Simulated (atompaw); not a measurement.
At (Z = 85) PAW (atompaw): all-electron and pseudo phase curves

atompaw 4.2.0.5 input, output lines left out:

```
At 85
GGA-PBE scalarrelativistic loggrid 2001 logderivrange -5 5 251
6 6 5 4 0 0
6 1 5
0 0 0
c
c
c
c
c
v
c
c
c
c
v
c
c
v
c
2
2.30 1.95 1.55 1.55
y
2.5
n
y
-0.05
n
y
0.05
n
custom rrkj vanderbiltortho besselshape
bessel
2.30
2.30
2.30
2.30
2.00
2.00
```

The phase is arctan(r·u′/u) with u = r·R(r), unwrapped; energies in Ry, scanned from -5 to 5 Ry. A pole is an energy at which the radial function vanishes at the test radius. The pseudo phase is shifted by a multiple of π to meet the all-electron one at the reference energy, and phase errors are pseudo minus all-electron; the curves can meet again beyond the range given. Levels narrower than the energy grid can be missing from the lists of poles. n/a: not evaluated, since a narrow level or a reset projector energy made the automatic matching unsafe.

```tsv
channel	radius (bohr)	reference energy (Ry)	poles, all-electron	poles, pseudo	unbroken range about the reference energy with phases within 0.05 rad	phase error 1 Ry above the reference energy (rad)
s	2.31	-1.42	0.20	0.20	n/a	n/a
p	2.31	-0.49	2.45	2.42	below 4.6	-0.000
d	2.31	-2.91	-2.77	-2.77	the whole range	-0.000
```

Phases in the p channel:

```csv
E (Ry),all-electron,pseudo
-5.00,1.346,1.345
-4.76,1.338,1.337
-4.52,1.329,1.328
-4.28,1.320,1.319
-4.04,1.309,1.308
-3.80,1.296,1.296
-3.56,1.282,1.282
-3.32,1.266,1.266
-3.08,1.247,1.247
-2.84,1.225,1.224
-2.60,1.198,1.197
-2.36,1.164,1.164
-2.12,1.122,1.121
-1.88,1.066,1.066
-1.64,0.991,0.991
-1.40,0.884,0.884
-1.16,0.724,0.724
-0.92,0.476,0.476
-0.68,0.106,0.106
-0.44,-0.339,-0.339
-0.20,-0.720,-0.720
0.04,-0.977,-0.977
0.28,-1.144,-1.144
0.52,-1.255,-1.255
0.76,-1.334,-1.334
1.00,-1.392,-1.392
1.24,-1.437,-1.437
1.48,-1.473,-1.474
1.72,-1.503,-1.504
1.96,-1.528,-1.529
2.20,-1.551,-1.552
2.44,-1.570,-1.572
2.68,-1.588,-1.591
2.92,-1.605,-1.609
3.16,-1.621,-1.626
3.40,-1.636,-1.643
3.64,-1.651,-1.661
3.88,-1.666,-1.681
4.12,-1.681,-1.702
4.36,-1.697,-1.729
4.60,-1.714,-1.762
4.84,-1.732,-1.811
```

The atompaw run behind this took 13 s (wall time) on one thread (processor not recorded).
